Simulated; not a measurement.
Isolated molecules relaxed with PBE0-D4/def2-TZVP; ΔE leaves out vibrations. CBS: MP2 limit from def2 TZ/QZ plus the TZ coupled-cluster correction, frozen cores. Functionals use def2-TZVPP. For Ge, Se outer-core shells are correlated without core-valence functions, which leaves a few kJ/mol of doubt a bond. Scalar relativity is left out up to krypton. Each species was taken in one conformer, which may not be the lowest.

Reaction (formal exchange of groups at the Se–Ge bond): `B[CH2][GeH2][SeH]` + `C=CCN` → `C=C([SeH])CN` + `B[CH2][GeH3]`

```json
{"level": "B2PLYP", "ΔE (kcal/mol)": "19.9"}
{"level": "SCS-MP2/def2-TZVPP", "ΔE (kcal/mol)": "19.3"}
{"level": "HF/CBS(def2)", "ΔE (kcal/mol)": "25.1"}
{"level": "MP2/CBS(def2)", "ΔE (kcal/mol)": "19.2"}
```

(1) What does CCSD(T)/CBS give? (An estimate is asked.)

Largest T1 diagnostic among the species: 0.011.

Answers

(1) The program gave: +20.0 kcal/mol. The listed levels differ from it by -0.1, -0.7, 5.1, -0.8 kcal/mol.

In def2-TZVPP, CCSD(T) changes the Hartree–Fock value by −5.9 kcal/mol (the triples alone add −1.1 kcal/mol) and MP2 changes it by −6.7 kcal/mol. The D4 term adds −0.9 kcal/mol with B3LYP and −0.4 kcal/mol with PBE0; it sums over pairs of atoms, weighted by their polarisabilities, and B3LYP, whose exchange is more repulsive, gets the larger term. From PBE to PBE0 (25 % exact exchange), in def2-TZVPP and without D4, ΔE moves by +1.6 kcal/mol.

B3LYP here is the variant with VWN-RPA as its local correlation; programs differ in this.

CCSD(T)/CBS has its own doubt, a few kJ/mol and more with outer-core shells, so smaller differences from it don't rank the levels.

Wall-clock times of runs on species here (10 to 12 atoms): PBE0-D4/def2-TZVPP single point (4 runs), 1.9 to 4.7 s each; PBE0-D4/def2-TZVP relaxation (4 runs), 14 to 69 s each; PBE0-D4/def2-TZVP vibrational analysis (3 runs), 86 s to 3.4 min each; CCSD(T)/def2-TZVPP single point (4 runs), 61 s to 7.2 min each. They ran on 2 to 4 threads of Arm Neoverse V1 or Arm Neoverse V2 (where recorded). Some hosts were shared, so the times are rough. The program was a development build.
